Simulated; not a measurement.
All-electron atom: Ra in [Rn] 7s2.

Calculated with a radial shooting solver on a logarithmic mesh with Libxc functionals: scalar-relativistic Kohn-Sham, Slater X-alpha with alpha = 0.847, spin-polarised, spherical densities, finite nucleus; Fermi nuclear charge, rms radius 5.7211 fm.

Energy parts (hartree):
part                   energy
total             -25054.0190
kinetic            28931.7163
electron-nucleus  -62914.4504
Hartree             9457.2142
exchange            -528.4990

Orbitals (lengths in bohr, moments of r in powers of bohr; <r^-3> diverges for s and p1/2):
[
 {"orbital": "1s", "occ.": "2", "eigenvalue (hartree)": "-3833.117", "<1/r>": "113.5", "<r^-3>": "-", "<r^4>": "2.470e-07"},
 {"orbital": "2s", "occ.": "2", "eigenvalue (hartree)": "-706.0928", "<1/r>": "26.75", "<r^-3>": "-", "<r^4>": "0.00003446"},
 {"orbital": "2p", "occ.": "6", "eigenvalue (hartree)": "-595.9048", "<1/r>": "22.86", "<r^-3>": "39580", "<r^4>": "0.00003003"},
 {"orbital": "3s", "occ.": "2", "eigenvalue (hartree)": "-175.6388", "<1/r>": "9.901", "<r^-3>": "-", "<r^4>": "0.001218"},
 {"orbital": "3p", "occ.": "6", "eigenvalue (hartree)": "-144.6324", "<1/r>": "8.795", "<r^-3>": "9455", "<r^4>": "0.001406"},
 {"orbital": "3d", "occ.": "10", "eigenvalue (hartree)": "-115.7767", "<1/r>": "8.204", "<r^-3>": "1093", "<r^4>": "0.001079"},
 {"orbital": "4s", "occ.": "2", "eigenvalue (hartree)": "-43.31856", "<1/r>": "4.308", "<r^-3>": "-", "<r^4>": "0.02523"},
 {"orbital": "4p", "occ.": "6", "eigenvalue (hartree)": "-33.14208", "<1/r>": "3.831", "<r^-3>": "2433", "<r^4>": "0.03433"},
 {"orbital": "4d", "occ.": "10", "eigenvalue (hartree)": "-22.24126", "<1/r>": "3.461", "<r^-3>": "254.0", "<r^4>": "0.04383"},
 {"orbital": "4f", "occ.": "14", "eigenvalue (hartree)": "-10.44042", "<1/r>": "3.110", "<r^-3>": "55.44", "<r^4>": "0.05526"},
 {"orbital": "5s", "occ.": "2", "eigenvalue (hartree)": "-9.11403", "<1/r>": "1.907", "<r^-3>": "-", "<r^4>": "0.4926"},
 {"orbital": "5p", "occ.": "6", "eigenvalue (hartree)": "-6.04794", "<1/r>": "1.649", "<r^-3>": "539.6", "<r^4>": "0.8177"},
 {"orbital": "5d", "occ.": "10", "eigenvalue (hartree)": "-2.68387", "<1/r>": "1.340", "<r^-3>": "43.76", "<r^4>": "1.869"},
 {"orbital": "6s", "occ.": "2", "eigenvalue (hartree)": "-1.34908", "<1/r>": "0.7923", "<r^-3>": "-", "<r^4>": "13.43"},
 {"orbital": "6p", "occ.": "6", "eigenvalue (hartree)": "-0.65209", "<1/r>": "0.6261", "<r^-3>": "79.33", "<r^4>": "34.51"},
 {"orbital": "7s", "occ.": "2", "eigenvalue (hartree)": "-0.12548", "<1/r>": "0.2744", "<r^-3>": "-", "<r^4>": "845.9"}
]

The highest occupied level is 7s at -3.414 eV. The density falls to 0.001 e/bohr^3 at r = 5.43 bohr. Summed over all electrons, <r^2> = 104.0 bohr^2, which gives a Langevin (diamagnetic) susceptibility term of -82.4 x 10^-6 cm^3/mol. For comparison, the ionisation energy in NIST's Atomic Spectra Database is 5.278 eV (measured). In exact Kohn-Sham theory the highest level is minus the ionisation energy, but local and semilocal functionals leave it too shallow, through self-interaction and a potential that decays too fast; potentials with the right tail come closer.

Beside tabulated values, note that scalar-relativistic runs lack spin-orbit coupling.

Time and hardware: the run behind this needed 0.32 s on one thread (processor not recorded).
